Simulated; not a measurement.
Program: an electronic-structure code.

Input file:

```yaml
crystal:
  periodic: [false, false, false]
  atoms:
    - { symbol: Al, position_ang: [-0.515503, 1.221149, 0.014834] }
    - { symbol: C, position_ang: [0.585802, -0.341339, 0.392405] }
    - { symbol: C, position_ang: [0.363866, -1.447802, -0.240352] }
    - { symbol: S, position_ang: [0.050369, -2.754512, -1.033682] }
    - { symbol: H, position_ang: [-1.660272, 1.098377, -1.063741] }
    - { symbol: H, position_ang: [-0.209049, 2.549376, 0.81269] }
    - { symbol: H, position_ang: [1.384796, -0.325258, 1.117837] }
basis:
  gaussian: { orbitals: "6-31G*" }
hamiltonian:
  xc: hf
neb:
  order_check: false
  images: 7
  f_tol: 0.05
  max_iterations: 8
  spring: 0.1
  final_atoms:
    - { symbol: H, position_ang: [1.38477899, -0.32492562, 1.11590773] }
    - { symbol: H, position_ang: [-1.66219735, 1.10122455, -1.06185192] }
    - { symbol: H, position_ang: [-0.20586894, 2.54906805, 0.81335898] }
    - { symbol: S, position_ang: [0.05015563, -2.7561661, -1.03292859] }
    - { symbol: C, position_ang: [0.36367428, -1.44891901, -0.24051873] }
    - { symbol: C, position_ang: [0.58517946, -0.34181776, 0.3911575] }
    - { symbol: Al, position_ang: [-0.51571307, 1.22152688, 0.01486603] }
  initial_path: idpp
```

Run as:

```bash
$ dft run input.yaml --threads 1 --pin off --max-ram 2048MiB --backend cpu --events-out ev --progress --plain --runs-dir out
```

Question: What does the program answer?

Answer: The input was rejected before any iteration.

```
Error: 6 input errors — fix all and re-run
  1. invalid value for `neb.final_atoms`: atom 0 is H but atom 0 of crystal.atoms is Al — the final endpoint must list the same atoms in the same order
  2. invalid value for `neb.final_atoms`: atom 1 is H but atom 1 of crystal.atoms is C — the final endpoint must list the same atoms in the same order
  3. invalid value for `neb.final_atoms`: atom 2 is H but atom 2 of crystal.atoms is C — the final endpoint must list the same atoms in the same order
  4. invalid value for `neb.final_atoms`: atom 4 is C but atom 4 of crystal.atoms is H — the final endpoint must list the same atoms in the same order
  5. invalid value for `neb.final_atoms`: atom 5 is C but atom 5 of crystal.atoms is H — the final endpoint must list the same atoms in the same order
  6. invalid value for `neb.final_atoms`: atom 6 is Al but atom 6 of crystal.atoms is H — the final endpoint must list the same atoms in the same order
```

The run behind this (7 atoms in its input) lasted 0.02 s of wall time on one thread of Intel Xeon 6975P-C (Granite Rapids). The host was shared, so the time is rough. The program was a development build.
